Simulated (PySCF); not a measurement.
**Calculated NMR data**

One computed conformer, non-relativistic, fast rotation and ring inversion assumed for equivalent nuclei, isolated molecule. Geometry from GFN2-xTB; σ from GIAO-PBE0/pcSseg-1; PySCF 2.14.0 with density-fitted response routines.

References, each an isolated molecule treated in the same way: 1H and 13C against TMS. Splittings of carbon signals by F and P are missing where no couplings were computed. Where no couplings were computed, multiplicities follow the n + 1 count of equivalent neighbours, and m marks all less simple cases (inequivalent or close neighbours, rings, F or P nearby). Shifts are as computed. Against solution values, carbons near 30 ppm lie about +3 ppm off and those near 130 ppm about +5 ppm; carbons on Cl a further +6 ppm. Of 1211 compounds with measured shifts, 218 miss one by over three times the rms of a fit or turn the order of signals round; such compounds aren't used in these exercises. Carbons bonded to Cl come out too deshielded.

**1.** `InChI=1S/C7H7O2P/c1-3-7-9-6(4-8)5(2)10-7/h3-4H,1H2,2H3`. 1H NMR (400 MHz, computed): δ 10.26 (m, 1H), 7.18 (m, 1H), 6.50 (m, 1H), 5.70 (m, 1H), 2.93 (m, 3H). 13C{1H} NMR (computed): δ 203.8 (C), 183.5 (CH), 168.5 (C), 158.6 (C), 136.9 (CH), 123.5 (CH2), 18.9 (CH3).

**2.** `C=C(Cl)COC(=O)OC`, C₅H₇ClO₃. 1H NMR (400 MHz, computed): δ 6.03 (br s, 1H), 5.74 (br s, 1H), 4.57 (s, 2H), 3.95 (s, 3H). 13C{1H} NMR (computed): δ 162.4, 147.1, 118.9, 72.0, 56.8.

Of two timed runs behind this (PBE0/pcSseg-1 NMR shielding; inputs of 16 to 17 atoms), the shorter took 41 s of wall time and the longer 65 s, on one thread of Arm Neoverse N1 or Arm Neoverse V1. The hosts were shared with other jobs.
